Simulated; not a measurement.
Reactions of `O[SiH](F)C1CO1`.

Isolated molecules relaxed with PBE0-D4/def2-TZVP; ΔE leaves out vibrations. CBS: MP2 limit from def2 TZ/QZ plus the TZ coupled-cluster correction, frozen cores. This one scheme is used for every species. DFT in def2-TZVPP. B3LYP here is the variant with VWN-RPA as its local correlation; programs differ in this. For Ge, Se outer-core shells are correlated without core-valence functions, which leaves a few kJ/mol of doubt a bond. Scalar relativity is left out up to krypton. Each species was taken in one conformer, which may not be the lowest.

| reaction | CCSD(T)/CBS(def2) (kcal/mol) |
| --- | --- |
| `O[Si@@H](F)[C@@H]1CO1` + `CBO` → `CBO[SiH](O)F` + `C1CO1` | -26.7 |
| `O[Si@@H](F)[C@@H]1CO1` + `C[SeH]` → `C[Se][SiH](O)F` + `C1CO1` | ? |
| `O[Si@@H](F)[C@@H]1CO1` + `B[SiH2][SiH3]` → `F[SiH2]C1CO1` + `B[SiH](O)[SiH3]` | 11.6 |
| `O[Si@@H](F)[C@@H]1CO1` + H₂ → `C1CO1` + `O[SiH2]F` | -3.6 |
| `O[Si@@H](F)[C@@H]1CO1` + `C[SiH](O)O` → `C[Si@H](O)O[Si@@H](O)F` + `C1CO1` | -34.1 |
| `O[Si@@H](F)[C@@H]1CO1` + H₂Se → `[SeH]C1CO1` + `O[SiH2]F` | 11.6 |
| `O[Si@@H](F)[C@@H]1CO1` + `[OH][GeH3]` → `O[SiH](F)[O][GeH3]` + `C1CO1` | ? |

Problem. Fill in the missing values. (An estimate is asked.)

Solution. The program gave: `O[Si@@H](F)[C@@H]1CO1` + `C[SeH]` → `C[Se][SiH](O)F` + `C1CO1`: -15.6 kcal/mol; `O[Si@@H](F)[C@@H]1CO1` + `[OH][GeH3]` → `O[SiH](F)[O][GeH3]` + `C1CO1`: -33.4 kcal/mol.

Largest T1 diagnostic: 0.014, for `B[SiH2][SiH3]`.

Wall times of runs on species here (2 to 14 atoms): PBE0-D4/def2-TZVPP single point (17 runs), 0.05 to 10 s each on 2 to 4 threads, plus one NVIDIA H100 GPU for one of the runs; PBE0-D4/def2-TZVP vibrational analysis (12 runs), 0.15 s to 2.7 min each on 2 to 4 threads. They ran on various AMD EPYC, Arm Neoverse and Intel Xeon processors (where recorded). Some hosts and some GPUs were shared, and the program was a development build.
